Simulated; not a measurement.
Species: C2H5NO, SMILES `N(/[H])=C(/C)O` with one electron removed (charge 1, multiplicity 2), formula C$_{2}$H$_{5}$NO.

How many basis functions does frozen-core CCSD(T)/cc-pVTZ // B3LYP-D3(BJ)/def2-TZVP run with an electronic-structure code use, how many core orbitals are frozen, and how many electrons are correlated?

190 basis functions and 4 frozen orbitals, which leaves 23 correlated electrons. Core time is roughly of the order of an hour.
